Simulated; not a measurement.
The numbers below are computed, except where a source is named.
Neutral thorium, 90 electrons, occupied as [Rn] 6d2 7s2.

Code: a radial shooting solver on a logarithmic mesh with Libxc functionals. Model: scalar-relativistic Kohn-Sham, LDA (Slater exchange, Perdew-Wang correlation), spin-polarised, spherical densities, point nucleus; open shells are filled with parallel spins first (spin-orbit coupling, left out, can overturn this in heavy ions).

Energy parts (eV):
part                       energy
total                  -719313.15
kinetic                 839220.50
electron-nucleus      -1815232.80
Hartree                 268677.86
exchange-correlation    -11978.71

Orbitals (lengths in bohr, moments of r in powers of bohr):
orbital  occ.  eigenvalue (eV)   <1/r>       <r^4>      <r>
1s down     1        -109981.3   118.2   2.197e-07  0.01409
1s up       1        -109981.3   118.2   2.197e-07  0.01409
2s up       1        -20395.40   27.83  0.00003043  0.05921
2s down     1        -20395.38   27.83  0.00003043  0.05921
2p up       3        -17066.03   23.48  0.00002717  0.05488
2p down     3        -17066.01   23.48  0.00002717  0.05488
3s up       1        -5111.344   10.27    0.001077   0.1528
3s down     1        -5111.330   10.27    0.001077   0.1528
3p up       3        -4182.375   9.040    0.001266   0.1566
3p down     3        -4182.361   9.040    0.001266   0.1566
3d up       5        -3350.151   8.412   0.0009749   0.1422
3d down     5        -3350.131   8.412   0.0009749   0.1422
4s up       1        -1284.207   4.474     0.02210   0.3318
4s down     1        -1284.183   4.474     0.02210   0.3318
4p up       3        -980.5740   3.952     0.03048   0.3567
4p down     3        -980.5496   3.952     0.03048   0.3567
4d up       5        -666.3321   3.569     0.03871   0.3709
4d down     5        -666.3038   3.569     0.03871   0.3709
4f up       7        -329.6462   3.221     0.04688   0.3703
4f down     7        -329.6164   3.221     0.04687   0.3703
5s up       1        -283.3108   2.000      0.4136   0.6968
5s down     1        -283.2348   2.000      0.4136   0.6968
5p up       3        -190.4979   1.727      0.6842   0.7848
5p down     3        -190.4228   1.727      0.6839   0.7848
5d up       5         -90.9283   1.421       1.461   0.9294
5d down     5         -90.8441   1.421       1.456   0.9290
6s up       1         -46.2657  0.8578       9.878    1.534
6s down     1         -45.9109  0.8615       9.709    1.528
6p up       3         -23.6905  0.6873       23.62    1.881
6p down     3         -23.1000  0.6922       23.10    1.870
7s up       1          -4.8191  0.3149       487.4    3.991
7s down     1          -4.2039  0.3044       568.1    4.120
6d up       2          -3.5164  0.4139       234.9    3.111
6d down     0          -2.7516  0.4059       288.9    3.208

The highest occupied level is 6d up at -3.516 eV. The density falls to 0.001 e/bohr^3 at r = 5.45 bohr. Spin moment in Bohr magnetons: 2. Summed over all electrons, <r^2> = 109.3 bohr^2, which gives a Langevin (diamagnetic) susceptibility term of -86.6 x 10^-6 cm^3/mol. For comparison, the ionisation energy in NIST's Atomic Spectra Database is 6.307 eV (measured). In exact Kohn-Sham theory the highest level is minus the ionisation energy, but local and semilocal functionals leave it too shallow, through self-interaction and a potential that decays too fast; potentials with the right tail come closer.

Timing: the calculation behind this took 0.32 s of wall time on one thread (processor not recorded).
